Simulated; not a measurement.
`CBCCO` + `O=C(O)O` → `CBOC(=O)O` + `CCO`  (ligand exchange at a B–C bond)

Calculated with an electronic-structure code (gas phase, PBE0-D4/def2-TZVP geometries, no zero-point term in ΔE). CCSD(T)/CBS is the MP2 limit (def2-TZVPP, def2-QZVPP) plus CCSD(T) − MP2 in def2-TZVPP, frozen cores. Each species was taken in one conformer, which may not be the lowest.

| species | CCSD/def2-TZVPP energy (Eh) |
| --- | --- |
| `CBCCO` | -219.38526 |
| `O=C(O)O` | -264.63169 |
| `CBOC(=O)O` | -329.28350 |
| `CCO` | -154.77807 |

Q: Work out ΔE.

A: ΔE = (-329.28350) + (-154.77807) − (-219.38526) − (-264.63169) = -0.04462 Eh = -1.21 eV. CCSD(T)/CBS gives -1.19 eV.

Largest T1 diagnostic among the species: 0.014.

In def2-TZVPP, CCSD(T) changes the Hartree–Fock value by +0.11 eV (the triples alone add +0.00 eV) and MP2 changes it by +0.13 eV.

Wall-clock times of runs on species here: CCSD(T)/def2-TZVPP single point (4 runs), 24 s to 3.3 min each. They ran on 2 to 4 threads of various AMD EPYC and Arm Neoverse processors (where recorded). Some shared hosts; development build.
